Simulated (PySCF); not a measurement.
What PySCF settings do for ZnO

Base input, run as `python input.py` with PySCF 2.14:

```python
from pyscf import gto, scf, mp

mol = gto.M(
    atom='Zn 0 0 0; O 0 0 1.665',
    basis='x2c-svpall',
    charge=0,
    spin=0,
    symmetry=True,
    verbose=3,
)
mf = scf.UHF(mol)
mf = mf.sfx2c1e()
mf.kernel()
mp.MP2(mf, frozen=6).kernel()
mf.dip_moment()
print('orbital energies (hartree):', [e[max(0, n-3):n+3].round(4) for e, n in zip(mf.mo_energy, mol.nelec)])
```

Base result: E(SCF) = -1868.633949 Eh, E(MP2) − E(SCF) = -0.59800 Eh, μz(SCF) = -6.64 D. The bond length is a typed value, not an optimised one. No search for the lowest solution was made.

Wall time 1.1 s on one thread of a shared host.

Each row names what differs from the base; energies in brackets are changes from the base.

| change | result |
| --- | --- |
| density fitting: none → weigend [this fitting set is unfit for the basis or for exact exchange; a fit set errs by some meV] | E(SCF) = -1855.148559 Eh, E(MP2) − E(SCF) = -0.62804 Eh, μz(SCF) = -6.64 D |
| charge: 0 → 1; spin (2S): 0 → 1 | not converged: SCF |
| spin-free X2C: on → off [unsound on purpose] | E(SCF) = -1846.315616 Eh, E(MP2) − E(SCF) = -0.60227 Eh, μz(SCF) = -7.09 D |
| step after the SCF: mp2 → tdhf; number of roots: default → 8 | stops with IndexError (index 9 is out of bounds for axis 0 with size 9) after the SCF |
| PCM solvent, dielectric constant: none → 78.36; step after the SCF: mp2 → analyze | E(SCF) = -1868.721246 Eh (-2.3755 eV), μz(SCF) = -11.24 D |
| spin (2S): 0 → 4 [a high spin state] | E(SCF) = -1868.397237 Eh (+6.4412 eV), E(MP2) − E(SCF) = -0.45655 Eh, ⟨S²⟩ = 6.011, μz(SCF) = 2.61 D |
| basis set: x2c-svpall → def2-svp; spin-free X2C: on → off | E(SCF) = -1852.195254 Eh, E(MP2) − E(SCF) = -0.58152 Eh, μz(SCF) = -6.70 D |
| density fitting: none → def2-universal-jkfit | E(SCF) = -1868.634528 Eh (-0.0158 eV), E(MP2) − E(SCF) = -0.59815 Eh, μz(SCF) = -6.64 D |
| electric field along z (a.u.): none → 0.001; point-group symmetry: on → off | E(SCF) = -1868.631362 Eh (+0.0704 eV), E(MP2) − E(SCF) = -0.59836 Eh, μz(SCF) = -6.50 D |
| level shift (hartree): none → 5 [unsound on purpose] | not converged: SCF |
| electric field along z (a.u.): none → 0.05; point-group symmetry: on → off [may be another electronic state] | E(SCF) = -1868.581649 Eh (+1.4232 eV), E(MP2) − E(SCF) = -0.56142 Eh, μz(SCF) = 1.51 D |
| geometry: bond 1.665 → bond 1.332 | E(SCF) = -1868.478409 Eh (+4.2325 eV), E(MP2) − E(SCF) = -0.61464 Eh, μz(SCF) = -5.95 D |
| frozen orbitals: 6 → 38 [unsound on purpose] | stops with ValueError (negative dimensions are not allowed) after the SCF |
| basis set: x2c-svpall → jorge-dzp; spin-free X2C: on → off | E(SCF) = -1852.404408 Eh, E(MP2) − E(SCF) = -0.69269 Eh, μz(SCF) = -6.93 D |
| basis set: x2c-svpall → 6-31g*; spin-free X2C: on → off | E(SCF) = -1852.201798 Eh, E(MP2) − E(SCF) = -0.52436 Eh, μz(SCF) = -6.56 D |
| basis set: x2c-svpall → 6-31g; spin-free X2C: on → off | E(SCF) = -1852.185747 Eh, E(MP2) − E(SCF) = -0.41782 Eh, μz(SCF) = -6.38 D |
| basis set: x2c-svpall → tzvp-def2 [unsound on purpose] | stops with BasisNotFoundError (tzvp-def2) |
| point-group symmetry: on → off | E(SCF) = -1868.633949 Eh (+0.0000 eV), E(MP2) − E(SCF) = -0.59800 Eh, μz(SCF) = -6.64 D |
| level shift (hartree): none → 1 | not converged: SCF |
| step after the SCF: mp2 → ccsd(t) | E(SCF) = -1868.633949 Eh (+0.0000 eV), E(CCSD) − E(SCF) = -0.56380 Eh, (T) = -0.02512 Eh, μz(SCF) = -6.64 D |

**Question.** Order these changes by how far they move the SCF energy from the base, largest first: (1) PCM solvent, dielectric constant: none → 78.36; step after the SCF: mp2 → analyze; (2) electric field along z (a.u.): none → 0.001; point-group symmetry: on → off; (3) electric field along z (a.u.): none → 0.05; point-group symmetry: on → off; (4) geometry: bond 1.665 → bond 1.332.

**Answer.** (4) +4.2325 eV, (1) -2.3755 eV, (3) +1.4232 eV, (2) +0.0704 eV.
